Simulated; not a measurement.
# 1,2-elimination

Start structure (C2H7GaS, closed shell), relaxed at PBE0-D4/def2-TZVP:

Ga1  (-0.503, -0.065, 1.420)
C2  (0.420, -0.673, -0.214)
C3  (-0.244, -0.145, -1.485)
S4  (0.216, 1.756, 2.444)
H5  (1.245, 1.962, 1.606)
H6  (-1.771, -0.699, 2.085)
H7  (1.463, -0.349, -0.166)
H8  (0.427, -1.767, -0.219)
H9  (-1.285, -0.471, -1.567)
H10  (-0.244, 0.948, -1.521)
H11  (0.274, -0.497, -2.382)
(Å)

The step: C₂H₇GaS ([CH3][CH2][GaH][SH]) → GaHS ([S][GaH]) + C₂H₆ (CC); bonds formed: C2–H5; bonds broken: Ga1–C2, S4–H5. Basis: def2-TZVPP and def2-QZVPP; cores frozen in the correlated methods. Filled d shells of the heavier atoms are correlated. The def2 sets are not built for correlating such inner shells, so the correlated values are less sure here. Extrapolation: Hartree–Fock as exp(−7.88 √X), correlation as X^−2.97. Energies below are by CCSD(T) at an estimated basis limit (MP2 extrapolated from triple and quadruple zeta, plus CCSD(T) − MP2 in triple zeta).

Problem. What are the electronic barrier and the energy of the step, from the start structure to the end structure? (Judge from chemistry; the value comes from the calculation.)

Solution. The calculation gives: Barrier 50.35 kcal/mol; step energy 10.52 kcal/mol (uphill); reverse barrier, their difference, 39.83 kcal/mol. Barrier and step energy count from the start structure, the reverse barrier from the end structure.

The saddle point: One imaginary mode of 1507i cm⁻¹.
```tsv
pair	start (Å)	saddle (Å)	end (Å)
C2–H5	3.31	1.45	1.09
Ga1–C2	1.97	2.19	3.43
S4–H5	1.34	1.74	3.46
```

Zero-point energy (harmonic, PBE0-D4): ZPE is 50.92 kcal/mol at the start and 49.09 kcal/mol at the saddle, so the barrier goes from 50.35 to 48.52 kcal/mol.

T1 diagnostic: at most 0.017. The start structure is not quite a true minimum (one mode of 26i cm⁻¹).

Labels in which every atom is bracketed show which atoms are joined, not bond orders.

For scale, one of the runs: CCSD(T)/def2-TZVPP, 250 basis functions, launched by `dft run in.yaml --threads 8 --pin off --events-out ev --progress --plain --max-ram 19148MiB`. The run took 64 s on 8 CPU threads of an Intel Xeon Platinum 8259CL (shared host), with 5.2 GiB of host memory at its peak.
